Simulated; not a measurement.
The numbers below are computed, except where a source is named.
At IV, configuration [Hg] 6p1 5f1 (not the ground configuration). Code: a radial shooting solver on a logarithmic mesh with Libxc functionals. Model: Dirac Kohn-Sham, exchange-only LDA, spin-unpolarised, spherical densities, point nucleus; open shells are shared between the two j in proportion to 2j + 1.

Normalised radial functions P(r) = r R(r) (large component), r in bohr:

| r | 5d3/2 | 5f7/2 |
|---|---|---|
| 0.002451 | 0.0003 | 0.0000 |
| 0.00393 | 0.0009 | 0.0000 |
| 0.0063 | 0.0027 | 0.0000 |
| 0.0101 | 0.0083 | 0.0000 |
| 0.01619 | 0.0253 | 0.0002 |
| 0.02617 | 0.0730 | 0.0009 |
| 0.04195 | 0.1788 | 0.0043 |
| 0.06726 | 0.3371 | 0.0175 |
| 0.1078 | 0.3763 | 0.0570 |
| 0.1729 | -0.0121 | 0.1325 |
| 0.2771 | -0.5511 | 0.1871 |
| 0.4479 | -0.1617 | 0.0912 |
| 0.7181 | 0.8649 | -0.1659 |
| 1.151 | 0.9990 | -0.4239 |
| 1.846 | 0.4031 | -0.5641 |
| 2.959 | 0.0556 | -0.5333 |
| 4.782 | 0.0015 | -0.2916 |
| 7.666 | 0.0000 | -0.0596 |
| 12.29 | 0.0000 | -0.0023 |

5d3/2: eigenvalue -71.580 eV, 2 radial nodes at r = 0.171, 0.483 bohr, <r> = 1.10 bohr, 90 % of the charge inside 1.62 bohr. 5f7/2: eigenvalue -13.177 eV, 1 radial node at r = 0.542 bohr, <r> = 2.85 bohr, 90 % of the charge inside 4.60 bohr.

Run time: the calculation behind this took 0.18 s of wall time on one thread (processor not recorded).
